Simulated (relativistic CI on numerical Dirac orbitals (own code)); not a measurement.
**Electric-dipole lines of Rf L**

Calculated at this level of theory: Dirac-Coulomb-Breit CI, KLI orbitals optimised for each configuration, model QED, unscaled Slater integrals (own radial code, finite nucleus).

Configuration list (outside the closed core [Ar] 3d10): 4s²4p⁶4d¹⁰4f⁹, 4s²4p⁶4d⁹4f¹⁰, 4s²4p⁵4d¹⁰4f¹⁰, 4s²4p⁶4d¹⁰4f⁷5s², 4s4p⁶4d¹⁰4f¹⁰, 4p⁶4d¹⁰4f¹¹, 4p⁶4d¹⁰4f¹⁰5s, 4p⁶4d¹⁰4f⁹5s². Levels of other configurations are missing.

| λ vac (Å) | Lower | Upper | A (s⁻¹) | gf | Branching (%) |
| --- | --- | --- | --- | --- | --- |
| 31.738 | 4s²4p⁶4d¹⁰4f⁹ ⁴K°17/2 [12] | 4s²4p⁶4d⁹4f¹⁰ ⁶K19/2 [200] | 1.94e+10 | 5.86e-02 | 69.8 |
| 31.789 | 4s²4p⁶4d¹⁰4f⁹ ⁴M°21/2 [13] | 4s²4p⁶4d⁹4f¹⁰ ⁶K19/2 [200] | 2.24e+09 | 6.79e-03 | 8.1 |
| 31.822 | 4s²4p⁶4d¹⁰4f⁹ ⁴L°19/2 [14] | 4s²4p⁶4d⁹4f¹⁰ ⁶K19/2 [200] | 2.42e+09 | 7.34e-03 | 8.7 |
| 32.107 | 4s²4p⁶4d¹⁰4f⁹ ⁴M°21/2 [13] | 4s²4p⁶4d⁹4f¹⁰ ⁶L21/2 [199] | 7.50e+09 | 2.55e-02 | 42.8 |
| 32.140 | 4s²4p⁶4d¹⁰4f⁹ ⁴L°19/2 [14] | 4s²4p⁶4d⁹4f¹⁰ ⁶L21/2 [199] | 9.41e+09 | 3.21e-02 | 53.6 |
| 32.946 | 4s²4p⁶4d¹⁰4f⁹ ²L°17/2 [30] | 4s²4p⁶4d⁹4f¹⁰ ⁶K19/2 [200] | 2.15e+09 | 6.99e-03 | 7.7 |
| 33.938 | 4s²4p⁶4d¹⁰4f⁹ ⁴K°17/2 [50] | 4s²4p⁶4d⁹4f¹⁰ ⁶K19/2 [200] | 8.07e+07 | 2.79e-04 | 0.3 |
| 33.964 | 4s²4p⁶4d¹⁰4f⁹ ⁴M°19/2 [51] | 4s²4p⁶4d⁹4f¹⁰ ⁶K19/2 [200] | 5.46e+07 | 1.89e-04 | 0.2 |
| 34.277 | 4s²4p⁶4d¹⁰4f⁹ ²M°19/2 [60] | 4s²4p⁶4d⁹4f¹⁰ ⁶K19/2 [200] | 8.36e+06 | 2.95e-05 | 0.0 |
| 34.327 | 4s²4p⁶4d¹⁰4f⁹ ⁴M°19/2 [51] | 4s²4p⁶4d⁹4f¹⁰ ⁶L21/2 [199] | 6.11e+08 | 2.38e-03 | 3.5 |
| 34.516 | 4s²4p⁶4d¹⁰4f⁹ ²L°17/2 [66] | 4s²4p⁶4d⁹4f¹⁰ ⁶K19/2 [200] | 7.79e+08 | 2.78e-03 | 2.8 |
| 34.647 | 4s²4p⁶4d¹⁰4f⁹ ²M°19/2 [60] | 4s²4p⁶4d⁹4f¹⁰ ⁶L21/2 [199] | 3.52e+06 | 1.39e-05 | 0.0 |
| 35.022 | 4s²4p⁶4d¹⁰4f⁹ ²L°17/2 [81] | 4s²4p⁶4d⁹4f¹⁰ ⁶K19/2 [200] | 6.08e+08 | 2.24e-03 | 2.2 |
| 35.491 | 4s²4p⁶4d¹⁰4f⁹ ²M°19/2 [89] | 4s²4p⁶4d⁹4f¹⁰ ⁶K19/2 [200] | 2.40e+06 | 9.07e-06 | 0.0 |
| 35.569 | 4s²4p⁶4d¹⁰4f⁹ ²M°17/2 [93] | 4s²4p⁶4d⁹4f¹⁰ ⁶K19/2 [200] | 3.11e+07 | 1.18e-04 | 0.1 |
| 35.888 | 4s²4p⁶4d¹⁰4f⁹ ²M°19/2 [89] | 4s²4p⁶4d⁹4f¹⁰ ⁶L21/2 [199] | 4.79e+05 | 2.04e-06 | 0.0 |
| 36.809 | 4s²4p⁶4d¹⁰4f⁹ ⁴M°17/2 [120] | 4s²4p⁶4d⁹4f¹⁰ ⁶K19/2 [200] | 5.26e+06 | 2.14e-05 | 0.0 |
| 37.642 | 4s²4p⁶4d¹⁰4f⁹ ²O°21/2 [128] | 4s²4p⁶4d⁹4f¹⁰ ⁶L21/2 [199] | 1.03e+05 | 4.81e-07 | 0.0 |
| 38.005 | 4s²4p⁶4d¹⁰4f⁹ ²M°19/2 [140] | 4s²4p⁶4d⁹4f¹⁰ ⁶L21/2 [199] | 3.71e+05 | 1.77e-06 | 0.0 |
| 39.482 | 4s²4p⁶4d¹⁰4f⁹ ²L°17/2 [166] | 4s²4p⁶4d⁹4f¹⁰ ⁶K19/2 [200] | 8.01e+05 | 3.74e-06 | 0.0 |

Terms are leading LS components. Brackets give the number of a level in order of energy, since labels repeat. The list gives strong lines, with weight on those to low levels, without lines whose two gauges differ by over a factor of 2.5, among the lowest 200 of 2768 levels, so that lines to higher ones, which can be the strongest, are missing. Levels whose partners in the same complex of configurations lie outside the list can be far off, and so can their lines. Rates are taken at the computed energies, electric ones in the length gauge.

At this charge energies of transitions that change n are usually good to better than 1 %, and those within a shell (Δn = 0) to a few per cent.

(1) From the table, what is the radiative lifetime of 4s²4p⁶4d⁹4f¹⁰ ⁶K19/2?

Results:

(1) The listed rates from this level add up to about 2.78e+10 s⁻¹, 100 % of its decay; with all channels τ = 3.59e-11 s.

LS names give the leading component of a level, which can be under half, so a name can repeat, a term be missing and a line seem to break the LS rules.

Cost: the calculation behind this took 1.5 s on one thread (processor not recorded).
